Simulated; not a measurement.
Process, species as SMILES: C([O][GeH2])C -> CC[O][GeH2-] (an electron is taken up)

Wanted: adiabatic electron affinity (0 K, with zero-point energies), in eV. Positive where the reaction releases energy. Terms: spin-orbit terms left out; six Cartesian d functions in 6-31G* and its kin unless marked 5d; no dispersion term unless named; UHF or UKS for open shells; non-relativistic. First-principles rows: single points at B3LYP-D3(BJ) geometries, with unscaled harmonic terms from B3LYP/6-31G* (LANL2DZ past Ar) at its own minima. Anions need diffuse functions, which STO-3G, LANL2DZ, def2-SVP, cc-pVDZ and Pople sets without + lack.

```csv
species,coefficient,"E at B3LYP/6-31G*, Eh","E at PBE0/def2-TZVPD, Eh","zero-point energy, kcal/mol"
CC[O][GeH2],+1,-2232.37938,-2232.23441,52.92
CC[O][GeH2-],-1,-2232.43694,-2232.29454,51.50
```

 1 Eh = 27.2114 eV and 1 eV = 23.0605 kcal/mol.

**Question.** Work the quantity out at each level.

**Answer.** 
- B3LYP/6-31G*: the sum of coefficient times E is 0.05756 Eh, or 1.566 eV; the thermal terms add 0.062. Result: 1.63 eV.
- PBE0/def2-TZVPD: the sum of coefficient times E is 0.06013 Eh, or 1.636 eV; the thermal terms add 0.062. Result: 1.70 eV.
